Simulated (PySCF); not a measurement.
Match the calculated data to a structure.

All candidates are C7H13NSi.

| technique | computed result |
| --- | --- |
| 13C NMR | chemical shifts (computed TMS as zero) by class: 168.6 (1 C), 153.7 (1 C), 130.3 (1 C), 44.6 (1 C), 41.6 (1 C), 24.8 (1 C), 0.5 (1 C) ppm [GIAO PBE0/pcSseg-1] |
| NMR, other nuclei | isotropic shieldings of nuclei other than C and H, by class: -114 (1 N), 494 (1 Si) ppm [GIAO PBE0/pcSseg-1] |
| Dipole | 1.80 D [PBE0/pcSseg-1] |
| Rotational structure | rotational constants A, B, C: 2.482, 0.636, 0.543 GHz [GFN2-xTB] |
| 1H NMR | chemical shifts (computed TMS as zero) by class: 7.43 (1 H), 3.62 (3 H), 3.26 (2 H), 3.13 (2 H), 2.14 (3 H), 1.19 (2 H) ppm [GIAO PBE0/pcSseg-1] |

The electronic properties come from PySCF, for the isolated species, density fitting. Levels stand in brackets. Isolated species at its GFN2-xTB geometry (one conformer only). NMR classes are plain means over equivalent atoms (diastereotopic ones count apart unless rotation or inversion swaps them), as if these changed places fast.

Question: Which candidate is it?
A. `C#C[C@@H]1C[Si@@H](N)C[C@H]1C`
B. `C#C[C@@H]1C[Si@@H](N)C[C@@H]1C`
C. `C/N=C\C/C(C)=C1/C[SiH2]1`
D. `C#C[C@@](C)(C[SiH2]C)N=C`

Answer: C. It is `C/N=C\C/C(C)=C1/C[SiH2]1`. Numbering: `[CH3:1]/[N:2]=[CH:3]\[CH2:4]/[C:5]([CH3:6])=[C:7]1/[CH2:8][SiH2:9]1`. Its formula, C7H13NSi, gives 3 degrees of unsaturation: 1 ring and 2 π bonds in the structure found. 7 carbons fall into 7 classes; from least to most shielded: imine carbon [C3] (168.6 ppm), fully substituted alkene carbon [C5] (153.7 ppm), fully substituted alkene carbon [C7] (130.3 ppm), allylic carbon [C4] (44.6 ppm), N-methyl carbon [C1] (41.6 ppm), allylic carbon [C6] (24.8 ppm), ring sp3 carbon bound to silicon [C8] (0.5 ppm). Hydrogen classes from least to most shielded: 1 H on an imine carbon, C3 (7.43 ppm), 3 H on an N-methyl carbon, C1 (3.62 ppm), 2 H on an SiH2 silicon, Si9 (3.26 ppm), 2 H on an allylic carbon, C4 (3.13 ppm), 3 H on an allylic carbon, C6 (2.14 ppm, a mean of values up to 0.6 ppm apart in this geometry), 2 H on an sp3 carbon bound to silicon, C8 (1.19 ppm). The other shieldings belong to: -114 ppm, imine nitrogen [N2]; 494 ppm, SiH2 silicon [Si9]. The optimised geometry has point group C1 and is an asymmetric top.

The others, at the same levels:
- `C#C[C@@H]1C[Si@@H](N)C[C@H]1C` fails: its computed 13C shifts are 95.0 (1 C), 75.4 (1 C), 45.5 (1 C), 39.0 (1 C), 26.3 (1 C), 25.6 (1 C), 24.8 (1 C) ppm, 1H shifts are 5.32 (1 H), 2.08 (1 H), 1.59 (1 H), 1.44 (1 H), 1.32 (3 H), 1.32 (1 H), 1.15 (1 H), 0.94 (1 H), 0.29 (1 H), 0.25 (2 H) ppm and rotational constant A is 2.317 GHz (against 2.482 GHz).
- `C#C[C@@](C)(C[SiH2]C)N=C` fails: its computed 13C shifts are 151.0 (1 C), 93.2 (1 C), 76.9 (1 C), 58.1 (1 C), 33.4 (1 C), 28.0 (1 C), -4.3 (1 C) ppm, 1H shifts are 7.60 (1 H), 7.40 (1 H), 4.85 (1 H), 4.21 (1 H), 1.71 (1 H), 1.54 (3 H), 1.49 (1 H), 1.11 (1 H), -0.04 (3 H) ppm and rotational constant A is 1.882 GHz (against 2.482 GHz).
- `C#C[C@@H]1C[Si@@H](N)C[C@@H]1C` fails: its computed 13C shifts are 93.8 (1 C), 76.8 (1 C), 42.4 (1 C), 36.0 (1 C), 24.2 (1 C), 20.8 (1 C), 19.8 (1 C) ppm, 1H shifts are 5.47 (1 H), 2.83 (1 H), 2.38 (1 H), 1.62 (1 H), 1.14 (1 H), 0.94 (1 H), 0.94 (3 H), 0.89 (1 H), 0.83 (1 H), 0.17 (2 H) ppm and smallest rotational constant is 0.791 GHz (against 0.543 GHz).

Each candidate is one conformer, not necessarily the lowest. Dipoles, sizes and rotational constants follow the conformer. The torsions of the flexible species, by atom-mapped SMILES:
- `[CH3:1]/[N:2]=[CH:3]\[CH2:4]/[C:5]([CH3:6])=[C:7]1/[CH2:8][SiH2:9]1`: N2–C3–C4–C5 -168°, C3–C4–C5–C6 75°
- `[CH:1]#[C:2][C@@:3]([CH3:4])([CH2:5][SiH2:6][CH3:7])[N:8]=[CH2:9]`: C2–C3–C5–Si6 79°, C3–C5–Si6–C7 -162°, C2–C3–N8–C9 116°

The conformers of `C#C[C@@H]1C[Si@@H](N)C[C@H]1C` and `C#C[C@@H]1C[Si@@H](N)C[C@@H]1C` aren't listed.

Time and hardware: 4 timed runs behind this (PBE0/pcSseg-1 NMR shielding; inputs of 22 atoms) took 53 s to 2 min of wall time each, on one thread of various Arm Neoverse and Intel Xeon processors. The hosts were shared with other jobs.
